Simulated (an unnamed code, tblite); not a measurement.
Removing and adding an electron: Ge(vinyl)F3 (C2H3F3Ge). Charge 0, multiplicity 1. Geometry: PBE0-D4/def2-SVP. The unnamed code, gas phase; energy differences of separate SCF runs; the oxidised species was run as a doublet alone; the reduced species was run as a doublet alone.

Cartesian coordinates in Å:
```
Ge 1.0761 -0.6108 0.0874
C -0.1893 0.8098 0.0259
C -1.4847 0.5295 -0.1387
H 0.1676 1.8395 0.1267
H -1.8448 -0.4992 -0.2391
H -2.2375 1.3236 -0.1792
F 0.2683 -2.1224 -0.0566
F 1.9924 -0.6920 1.5375
F 2.2520 -0.5781 -1.1639
```

The xTB rows come from tblite. HSE06 is defined as in plane-wave codes, on full-range PBE exchange. Correlated methods freeze 14 core orbitals; core or outer-core shells of Ge are correlated, in sets that lack core-valence functions. The rows differ in basis, and correlated rows in double-zeta sets carry the largest basis error. HOMO above LUMO, or a gap near zero within one spin, warns that the state may not be the lowest or that an electron is smeared out.

```csv
level,−HOMO (eV),vertical IE (eV),−LUMO (eV),vertical EA (eV),HOMO–LUMO gap (eV),IE − EA (eV),remarks
HF/def2-SVP,–,10.37,–,–,–,–,–
PBE-D4/def2-TZVP,8.07,11.46,2.55,–,5.52,–,–
PBE-D4/def2-TZVPD,8.12,–,2.61,-0.26,5.51,–,"HOMO above zero (-1 doublet), gap within one spin near zero (-1 doublet)"
PBE0-D4/def2-TZVP,9.27,11.59,1.56,–,7.71,–,–
MP2/def2-SVP,–,11.68,–,–,–,–,–
CCSD/def2-SVP,–,11.54,–,–,–,–,–
```

Estimate the rows for GFN1-xTB, GFN2-xTB, PBE0-D4/def2-TZVPD, HSE06-D4/def2-TZVP, HSE06-D4/def2-TZVPD, CCSD(T)/def2-SVP.


```csv
level,−HOMO (eV),vertical IE (eV),−LUMO (eV),vertical EA (eV),HOMO–LUMO gap (eV),IE − EA (eV),remarks
GFN1-xTB,13.14,16.16,8.22,4.66,4.92,11.51,–
GFN2-xTB,12.85,15.89,7.96,4.10,4.89,11.79,–
PBE0-D4/def2-TZVPD,9.30,–,1.62,-0.32,7.68,–,HOMO above zero (-1 doublet)
HSE06-D4/def2-TZVP,8.87,11.58,1.95,–,6.92,–,–
HSE06-D4/def2-TZVPD,8.89,–,2.00,-0.32,6.89,–,HOMO above zero (-1 doublet)
CCSD(T)/def2-SVP,–,11.63,–,–,–,–,–
```

   A HOMO above zero means that the electron is unbound at that level or that self-interaction error raises the level; the energy of removing that electron tells which. Raw xTB energy differences between charge states are shifted by several eV; the methods need an empirical correction for them. A negative affinity means that the extra electron isn't bound; its size then hangs on the basis.

Timing (inputs of 9 atoms), on Intel Xeon Platinum 8259CL: PBE-D4/def2-TZVP single point in the unnamed code (2 runs), 2.7 to 7.5 s each on 4 threads; PBE-D4/def2-TZVPD single point in the unnamed code (2 runs), 3.3 to 13 s each on 4 threads; PBE0-D4/def2-TZVP single point in the unnamed code (2 runs), 3.5 to 14 s each on 4 threads; PBE0-D4/def2-TZVPD single point in the unnamed code (2 runs), 5.5 to 35 s each on 4 threads; CCSD(T)/def2-SVP single point in the unnamed code (2 runs), 11 to 78 s each on 4 threads. The times give a sense of scale, and aren't a controlled comparison. The hosts were shared, and the unnamed code was a development build.
